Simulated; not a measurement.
Results of a calculation; reference values are marked as such.
Problem. These are the eigenvalues of the occupied orbitals of an atom or ion with whole-number occupations (eV). Code: a radial shooting solver on a logarithmic mesh with Libxc functionals. Model: scalar-relativistic Kohn-Sham, LB94 model potential, spin-polarised, spherical densities, finite nucleus; Fermi nuclear charge, rms radius of each element as measured or else 0.836 A^(1/3) + 0.57 fm.

1s up: -150398.1
1s down: -150398.1
2s up: -29335.93
2s down: -29335.92
2p up: -23358.05
2p down: -23358.04
3s up: -7655.680
3s down: -7655.670
3p up: -6035.069
3p down: -6035.060
3d up: -4847.129
3d down: -4847.121
4s up: -2070.877
4s down: -2070.865
4p up: -1545.740
4p down: -1545.731
4d up: -1093.597
4d down: -1093.589
4f up: -641.8903
4f down: -641.8798
5s up: -487.5993
5s down: -487.5807
5p up: -316.5942
5p down: -316.5776
5d up: -160.5518
5d down: -160.5334
6s down: -78.2921
6s up: -78.2882
6p down: -39.6477
6p up: -39.4232
5f down: -19.8507
5f up: -19.8111
7s up: -14.5660

Which element is it, and in what charge state? The configuration may be excited. Open shells, if any, are filled with parallel spins first.

Solution. Z = 102, nobelium, charge +1: No+ in [Rn] 5f14 7s1. The list shows which subshells hold electrons but not how many an open one holds; the 1s level, -5527 hartree, gives Z - s = 105.1 by -(Z - s)^2/2, which with screening and relativity narrows Z to a few neighbours, and the depths of the outer levels then fix element, charge and occupations together.

Time and hardware: the calculation behind this took 0.36 s on one thread (processor not recorded).
